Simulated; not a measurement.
Reactions of `CC[Se][SiH3]`.

Gas-phase electronic energies from the program, PBE0-D4/def2-TZVP geometries. CCSD(T)/CBS is the MP2 limit (def2-TZVPP, def2-QZVPP) plus CCSD(T) − MP2 in def2-TZVPP, frozen cores. This one scheme is used for every species. DFT in def2-TZVPP. Open shells (•) are unrestricted, without spin–orbit coupling. For Se outer-core shells are correlated without core-valence functions, which leaves a few kJ/mol of doubt a bond. Scalar relativity is left out up to krypton. One conformer a species, not always the lowest.

```json
{"reaction": "`CC[Se][SiH3]` + CH₄ → `CC[Se]C` + SiH₄", "CCSD(T)/CBS(def2) (kcal/mol)": "26.0"}
{"reaction": "`CC[Se][SiH3]` + `C=CC[SiH3]` → `[SiH3]C[Se][SiH3]` + `C=CCC`", "CCSD(T)/CBS(def2) (kcal/mol)": "?"}
{"reaction": "`CC[Se][SiH3]` → `[SiH3]CC[SeH]`", "CCSD(T)/CBS(def2) (kcal/mol)": "?"}
{"reaction": "`CC[Se][SiH3]` + CH₃NH₂ → `NC[Se][SiH3]` + `CC`", "CCSD(T)/CBS(def2) (kcal/mol)": "-2.0"}
{"reaction": "`CC[Se][SiH3]` + `C[SiH3]` → `CC[Se][SiH2]C` + SiH₄", "CCSD(T)/CBS(def2) (kcal/mol)": "?"}
{"reaction": "`CC[Se][SiH3]` → `CC[Se]`• + `[SiH3]`•", "CCSD(T)/CBS(def2) (kcal/mol)": "81.8"}
{"reaction": "`CC[Se][SiH3]` + `C=C` → `C=C[Se]CC` + SiH₄", "CCSD(T)/CBS(def2) (kcal/mol)": "20.9"}
{"reaction": "`CC[Se][SiH3]` + `O[SiH3]` → `O[SiH2][Se][SiH3]` + `CC`", "CCSD(T)/CBS(def2) (kcal/mol)": "-29.0"}
{"reaction": "`CC[Se][SiH3]` + `FC1BO1` → `CC[SeH]` + `FC1([SiH3])BO1`", "CCSD(T)/CBS(def2) (kcal/mol)": "17.8"}
{"reaction": "`CC[Se][SiH3]` + H₂ → `CC[SeH]` + SiH₄", "CCSD(T)/CBS(def2) (kcal/mol)": "9.7"}
```

(1) Fill in the missing values. (Estimate.)

Largest T1 diagnostic: 0.016, for `FC1([SiH3])BO1`.

## Answers

(1) Computed: `CC[Se][SiH3]` + `C=CC[SiH3]` → `[SiH3]C[Se][SiH3]` + `C=CCC`: +0.3 kcal/mol; `CC[Se][SiH3]` → `[SiH3]CC[SeH]`: +16.6 kcal/mol; `CC[Se][SiH3]` + `C[SiH3]` → `CC[Se][SiH2]C` + SiH₄: -1.5 kcal/mol.

Wall times of runs on species here (2 to 15 atoms): PBE0-D4/def2-TZVPP single point (23 runs), 0.05 to 8.5 s each on 2 to 4 threads, plus one NVIDIA H100 GPU for 2 of the runs; PBE0-D4/def2-TZVP vibrational analysis (18 runs), 0.15 s to 3.2 min each on 2 to 4 threads. They ran on various AMD EPYC, Arm Neoverse and Intel Xeon processors (where recorded). Some hosts and some GPUs were shared with other jobs. The program was a development build.
